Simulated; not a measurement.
H4HfOS3, SMILES `[OH][Hf]([SH])([SH])[SH]`. The species carries charge 0 and has multiplicity 1. Correlated methods include outer-core shells of Hf, which these sets cover unevenly. Hf takes the def2 core potential.

| atom | x (Å) | y (Å) | z (Å) |
| --- | --- | --- | --- |
| O1 | -1.301 | 0.392 | -1.688 |
| Hf2 | -0.150 | 0.219 | -0.195 |
| S3 | 0.384 | 2.449 | 0.632 |
| S4 | -1.144 | -0.958 | 1.703 |
| S5 | 1.822 | -1.036 | -0.909 |
| H6 | -2.047 | 0.349 | -2.279 |
| H7 | 1.423 | 1.957 | 1.336 |
| H8 | -1.140 | -2.122 | 1.021 |
| H9 | 2.153 | -1.251 | 0.380 |

(1) Give the diagnostics of a CCSD(T)/def2-TZVPP run (frozen core). (Best estimate.)

## Answers

(1) The program gave: T1 = 0.0161, largest single amplitude 0.027, largest double 0.015, (T) share of the correlation energy 4.5 %, 10 CCSD cycles. The RHF solution is stable towards an unrestricted one. T1 lies under the customary mark of 0.02 for closed shells.
